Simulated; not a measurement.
Question: Name a neutral molecule of C, O, Si and H with LUMO energy (PBE0/def2-TZVPP) between 0.00 and 0.30 eV and size of the dipole moment (PBE/def2-TZVPP) between 1.00 and 1.30 D (PBE0-D4/def2-TZVP geometry).

Answer: `C1OC[SiH2]O1` (0.15 eV, 1.18 D); `CC1(O)C[SiH2]1` (0.13 eV, 1.19 D); `CC(O)O[SiH3]` (0.24 eV, 1.21 D); `O[Si]1(O)CO1` (0.20 eV, 1.29 D); `OC(O)(O)O[SiH3]` (0.29 eV, 1.00 D). Other molecules can fit too; these were computed, each in one conformer that needn't be the lowest.

Wall times of runs on species here: PBE0-D4/def2-TZVP vibrational analysis (3 runs), 89 s to 3 min each. They ran on 2 to 4 threads of Arm Neoverse V1 (where recorded). Some shared hosts; development build.
